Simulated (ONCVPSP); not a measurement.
## Po, ONCV: configuration errors across variants

polonium (Po), optimised norm-conserving Vanderbilt (ONCV), made with ONCVPSP 4.0.1 (LDA (Perdew-Wang 92), scalar-relativistic). Core [Xe] 4f14, reference 5d10 6s2 6p3.5 (charge +0.5). Waves: 6s: rc 1.45 bohr, ncon 3, nbas 7, qcut 4 1/bohr, local; 6p: rc 2.40 bohr, ncon 4, nbas 8, qcut 3.9 1/bohr, 2 projectors, debl 2.5 Ha; 5d: rc 1.45 bohr, ncon 4, nbas 9, qcut 12.1 1/bohr, 2 projectors, debl 0.9 Ha. Local part: the s channel. Core correction: Teter function, fcfact 5, rcfact 1.1.

In the d channel the program set the typed energies aside and used -1.376, 0.250 Ha.

All-electron excitation energies from the reference (eV): (1) 5d10 6s2 6p4 -3.787; (2) 5d10 6s2 6p3 5.640; (3) 5d10 6s2 6p2 22.919; (4) 5d9 6s2 6p5 25.507.

4 further variants failed, have other tests or another functional or relativity, and are left out.

A true bound ghost makes a file unfit for plane-wave use even where its test errors are small: the radial tests pick states by their node count and pass the ghost by.

Errors AE − PS in meV (a dash: test not solved or not reliable):

| change | (1) | (2) | (3) | (4) | bound ghosts | GHOST(+) flags above zero |
| --- | --- | --- | --- | --- | --- | --- |
| base | +1.9 | -2.6 | -9.3 | -189 | none | none |
| s: nproj 1; local potential polynomial inside 0.95 bohr (lpopt 1, dvloc0 0 Ha) | +1.9 | -2.5 | -8.3 | – | s, p | none |
| core correction none | +1.9 | -2.6 | -9.2 | -170 | none | none |
| d: nproj 3 | +1.9 | -2.6 | -9.3 | -188 | none | none |
| p: rc 3.32 | +1.2 | -3.9 | -30 | -50 | none | none |
| s: qcut 2.6 | +1.9 | -2.6 | -9.3 | -184 | none | none |
| core correction Teter function, fcfact 5.1, rcfact 1.1 | +1.9 | -2.6 | -9.3 | -189 | none | none |

Give the same row for: s: qcut 2.3.

+1.9, -2.6, -9.3, -182; bound ghosts: none; GHOST(+) flags above zero: none.

Timing: 8 timed runs behind this took 4.2 to 4.9 s of wall time each (median 4.3 s), on one thread (processor not recorded).
